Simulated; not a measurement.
Q: Coulomb parameter of the 6d shell of the dubnium ion Db3+ in the model configuration [Rn] 5f14 6d1 7s1, as a second difference U = [E(n + 1) + E(n - 1) - 2 E(n)] / (1)^2 with all orbitals relaxed. "Bare": the charge of the atom changes with n. "Screened": the 7s shell takes up the change at fixed total charge, which measures U(6d,6d) + U(7s,7s) - 2 U(6d,7s). Calculated with a radial shooting solver on a logarithmic mesh with Libxc functionals: scalar-relativistic Kohn-Sham, PBEsol, spin-unpolarised, spherical densities, finite nucleus; Fermi nuclear charge, rms radius 5.96 fm (estimated from 0.836 A^(1/3) + 0.57 fm). Estimate both.

A: U(bare) = 10.499 eV, U(screened by 7s) = 0.359 eV, against the Slater integral F0(6d,6d) = 12.133 eV with frozen orbitals.

Time and hardware: 5 timed runs behind this took 0.14 to 0.15 s of wall time each (median 0.14 s), on one thread (processor not recorded).
